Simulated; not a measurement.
Gas-phase electronic energies from the program, PBE0-D4/def2-TZVP geometries. CBS: MP2 limit from def2 TZ/QZ plus the TZ coupled-cluster correction, frozen cores. Functionals use def2-TZVPP. B3LYP here is the variant with VWN-RPA as its local correlation; programs differ in this. One conformer a species, not always the lowest.

Consider the redistribution: `CO[SiH](O)[SiH](O)O` + `[SiH3][SiH2]S` → `O[SiH](O)[SiH2][SiH3]` + `CO[SiH](O)S`.

`CO[SiH](O)[SiH](O)O`:

```xyz
15

C     0.177    2.331   -0.758
O    -0.043    1.695    0.482
Si   -0.800    0.242    0.619
O    -1.179    0.005    2.200
Si    0.607   -1.547    0.048
O    -0.185   -2.991   -0.076
O     1.169   -1.136   -1.443
H     0.899    1.777   -1.367
H     0.574    3.328   -0.562
H    -0.754    2.431   -1.328
H    -2.029    0.299   -0.233
H    -1.754    0.646    2.621
H     1.732   -1.736    1.016
H    -0.141   -3.576    0.682
H     1.727   -1.768   -1.900
```

`[SiH3][SiH2]S`:

Cartesian coordinates in Å:
```
Si -0.418 -1.022 -1.089
Si 0.564 0.546 0.341
S -0.871 0.925 1.887
H -0.735 -2.266 -0.340
H 0.526 -1.346 -2.192
H -1.670 -0.469 -1.668
H 1.831 0.015 0.912
H 0.888 1.798 -0.397
H -0.114 1.819 2.545
```

`O[SiH](O)[SiH2][SiH3]`:

```xyz
13

O     1.082    0.921    2.562
Si    0.612    0.990    0.985
O     1.876    0.864   -0.065
Si   -0.804   -0.769    0.358
Si   -1.048   -0.826   -1.966
H     1.426    0.086    2.883
H    -0.026    2.327    0.881
H     2.542    1.554   -0.048
H    -0.229   -2.062    0.834
H    -2.132   -0.596    1.011
H     0.256   -1.148   -2.603
H    -1.505    0.504   -2.454
H    -2.049   -1.847   -2.378
```

`CO[SiH](O)S`:

```xyz
11

C    -0.976   -0.283   -1.417
O     0.040    0.408   -0.723
Si    0.769   -0.152    0.629
O     1.860    0.991    1.041
S    -0.571   -0.491    2.242
H    -0.615   -1.243   -1.802
H    -1.841   -0.466   -0.772
H    -1.290    0.334   -2.261
H     1.382   -1.478    0.376
H     2.141    1.572    0.331
H    -0.899    0.809    2.354
```

```json
{"level": "B3LYP-D4", "ΔE (eV)": "-0.38"}
{"level": "ωB97X-V", "ΔE (eV)": "-0.40"}
{"level": "B2PLYP", "ΔE (eV)": "-0.39"}
{"level": "r2SCAN", "ΔE (eV)": "-0.45"}
{"level": "CCSD/def2-TZVPP", "ΔE (eV)": "-0.40"}
{"level": "CCSD(T)/def2-TZVPP", "ΔE (eV)": "-0.42"}
{"level": "HF/def2-QZVPP", "ΔE (eV)": "-0.34"}
{"level": "MP2/def2-QZVPP", "ΔE (eV)": "-0.42"}
```

Problem. What does CCSD(T)/CBS give? (Best estimate.)

Solution. The program gave: -0.41 eV. The listed levels differ from it by 0.03, 0.01, 0.02, -0.04, 0.01, -0.01, 0.07, -0.01 eV.

Largest T1 diagnostic among the species: 0.013.

In def2-TZVPP, CCSD(T) changes the Hartree–Fock value by −0.07 eV (the triples alone add −0.01 eV) and MP2 changes it by −0.08 eV.

CCSD(T)/CBS has its own doubt, a few kJ/mol and more with outer-core shells, so smaller differences from it don't rank the levels.

Wall times of runs on species here (9 to 15 atoms): PBE0-D4/def2-TZVPP single point (4 runs), 3.2 to 9 s each on 2 to 4 threads, plus one NVIDIA H100 GPU for one of the runs; B3LYP-D4/def2-TZVPP single point (4 runs), 5.5 to 10 s each on 2 to 4 threads, plus one NVIDIA H100 GPU for one of the runs; wB97X-V/def2-TZVPP single point (4 runs), 9 to 12 s each on 2 to 4 threads, plus one NVIDIA H100 GPU for one of the runs; PBE0-D4/def2-TZVP relaxation (4 runs), 16 s to 2.1 min each on 2 to 4 threads, plus one NVIDIA H100 GPU for one of the runs; PBE0-D4/def2-TZVP vibrational analysis, 1.8 min on 2 threads; CCSD(T)/def2-TZVPP single point (4 runs), 22 s to 5.5 min each on 2 to 4 threads, plus one NVIDIA H100 GPU for one of the runs. They ran on AMD EPYC 7R13 or Arm Neoverse V1. The hosts and some GPUs were shared, so the times are rough. The program was a development build.
